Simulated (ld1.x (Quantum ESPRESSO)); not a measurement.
Cutoff test, H (Z = 1), TM

H (Z = 1), norm-conserving Troullier–Martins (Kleinman–Bylander form), made with ld1.x (Quantum ESPRESSO) 7.5 (Wu–Cohen, non-relativistic). Core none, reference 1s1. Waves: 1s (bound): rc 0.80 bohr. Local part: all-electron potential smoothed inside 0.80 bohr (lloc = -1). Core correction: none.

The pseudo-atom Hamiltonian at the reference potential is diagonalised in spherical Bessel functions j_l(qr) that vanish at 20 bohr, with q² up to the cutoff. All-electron valence levels (Ry): 1s -0.4680.

**Question.** How do the lowest levels (Ry) of each channel move with the cutoff, and are there ghosts?

**Answer.**

```
cutoff (Ry)     s #1    s #2    p #1    d #1    d #2    f #1    f #2  Σ f·Δε (mRy)
          8  -0.4084  0.0134  0.0302  0.0772  0.1849  0.1193  0.2589          59.5
         10  -0.4206  0.0128  0.0302  0.0772  0.1849  0.1193  0.2589          47.4
         15  -0.4380  0.0119  0.0302  0.0772  0.1849  0.1193  0.2589          29.9
         21  -0.4513  0.0113  0.0302  0.0772  0.1849  0.1193  0.2589          16.6
         25  -0.4549  0.0111  0.0302  0.0772  0.1849  0.1193  0.2589          13.1
         30  -0.4589  0.0109  0.0302  0.0772  0.1849  0.1193  0.2589           9.1
         40  -0.4639  0.0107  0.0302  0.0772  0.1849  0.1193  0.2589           4.1
         50  -0.4660  0.0106  0.0302  0.0772  0.1849  0.1193  0.2589           1.9
         55  -0.4666  0.0106  0.0302  0.0772  0.1849  0.1193  0.2589           1.4
         60  -0.4670  0.0106  0.0302  0.0772  0.1849  0.1193  0.2589           1.0
         80  -0.4677  0.0105  0.0302  0.0772  0.1849  0.1193  0.2589           0.2
        400  -0.4680  0.0105  0.0302  0.0772  0.1849  0.1193  0.2589           0.0
```

Result: no extra level below or beside the all-electron valence levels (s, p, d, f tested); 10 mRy is reached at 30 Ry and 1 mRy at 60 Ry.

The calculation behind this took 0.32 s of wall time on one thread (processor not recorded).
